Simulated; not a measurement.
Program: an electronic-structure code. Geometries: PBE0-D4/def2-TZVP. ΔE: electronic, gas phase. CBS: MP2 limit from def2 TZ/QZ plus the TZ coupled-cluster correction, frozen cores. DFT in def2-TZVPP. For Ge outer-core shells are correlated without core-valence functions, which leaves a few kJ/mol of doubt a bond. Scalar relativity is left out up to krypton. Each species was taken in one conformer, which may not be the lowest.

Reaction (formal exchange of groups at the Si–C bond): `O=C[SiH2][SiH2][SiH3]` + `ClC[SiH2][GeH3]` → `[SiH3][SiH2][SiH2][SiH2][GeH3]` + `O=CCCl`

`O=C[SiH2][SiH2][SiH3]`:

```xyz
13

O    -1.839   -0.653    0.973
C    -1.934    0.547    0.899
Si   -0.481    1.631    0.232
Si    0.884    0.250   -1.067
Si    1.089   -1.856   -0.061
H    -2.875    1.039    1.242
H    -1.050    2.812   -0.477
H     0.236    2.127    1.440
H     2.217    0.903   -1.201
H     0.291    0.126   -2.428
H    -0.083   -2.705   -0.385
H     2.319   -2.517   -0.579
H     1.225   -1.705    1.411
```

`ClC[SiH2][GeH3]`:

Cartesian coordinates in Å:
```
Cl -1.137 -1.613 1.553
C -1.378 0.084 1.049
Si 0.254 0.795 0.415
Ge 1.096 -0.537 -1.365
H -2.149 0.089 0.278
H -1.751 0.632 1.915
H -0.005 2.186 -0.056
H 1.223 0.847 1.540
H -0.029 -0.829 -2.374
H 1.659 -1.870 -0.854
H 2.217 0.217 -2.102
```

`[SiH3][SiH2][SiH2][SiH2][GeH3]`:

Z-matrix (Å, degrees):
```
Si
Si 1 2.338
H 1 1.488 2 109.5
H 1 1.488 2 111.4 3 120.3
H 1 1.488 2 109.9 3 -119.0
Si 2 2.339 1 109.5 3 60.7
H 2 1.490 1 109.2 3 -58.2
H 2 1.490 1 110.2 3 -177.0
Si 6 2.337 2 108.4 1 -50.5
H 6 1.490 2 110.4 1 -170.5
H 6 1.490 2 109.7 1 70.1
Ge 9 2.380 6 109.7 2 -50.5
H 9 1.489 6 111.2 2 -172.0
H 9 1.490 6 109.1 2 68.7
H 12 1.538 9 110.3 6 -57.3
H 12 1.538 9 111.4 6 -177.9
H 12 1.538 9 110.0 6 61.9
```

`O=CCCl`:

Cartesian coordinates in Å:
```
O -0.391 1.811 -0.350
C -0.306 0.637 -0.562
C 0.284 -0.323 0.442
Cl -0.423 -1.939 0.270
H -0.640 0.179 -1.515
H 0.117 0.041 1.454
H 1.359 -0.407 0.262
```

```csv
species,ωB97X-V energy (Eh)
`O=C[SiH2][SiH2][SiH3]`,-986.48641
`ClC[SiH2][GeH3]`,-2868.73472
`[SiH3][SiH2][SiH2][SiH2][GeH3]`,-3241.84940
`O=CCCl`,-613.38372
```

**Question.** Work out ΔE.

**Answer.** ΔE = (-3241.84940) + (-613.38372) − (-986.48641) − (-2868.73472) = -0.01199 Eh = -7.5 kcal/mol. CCSD(T)/CBS gives -7.0 kcal/mol.

Largest T1 diagnostic among the species: 0.016.

The D4 term adds −1.0 kcal/mol with B3LYP and −0.7 kcal/mol with PBE0; it sums over pairs of atoms, weighted by their polarisabilities, and B3LYP, whose exchange is more repulsive, gets the larger term. In def2-TZVPP, CCSD(T) changes the Hartree–Fock value by −1.4 kcal/mol (the triples alone add −0.2 kcal/mol) and MP2 changes it by −1.0 kcal/mol.

B3LYP here is the variant with VWN-RPA as its local correlation; programs differ in this.

Wall-clock times of runs on species here (7 to 17 atoms): PBE0-D4/def2-TZVPP single point (4 runs), 1.9 to 5.5 s each on 2 to 4 threads, plus one NVIDIA H100 GPU for one of the runs; wB97X-V/def2-TZVPP single point (4 runs), 3.4 to 13 s each on 2 to 4 threads, plus one NVIDIA H100 GPU for one of the runs; PBE0-D4/def2-TZVP relaxation (4 runs), 16 s to 2.3 min each on 2 to 4 threads, plus one NVIDIA H100 GPU for one of the runs; PBE0-D4/def2-TZVP vibrational analysis, 60 s on 2 threads; CCSD(T)/def2-TZVPP single point (4 runs), 7 s to 5.5 min each on 2 to 4 threads, plus one NVIDIA H100 GPU for one of the runs. They ran on Arm Neoverse V1 or Arm Neoverse V2 (where recorded). Some hosts and some GPUs were shared, and the program was a development build.
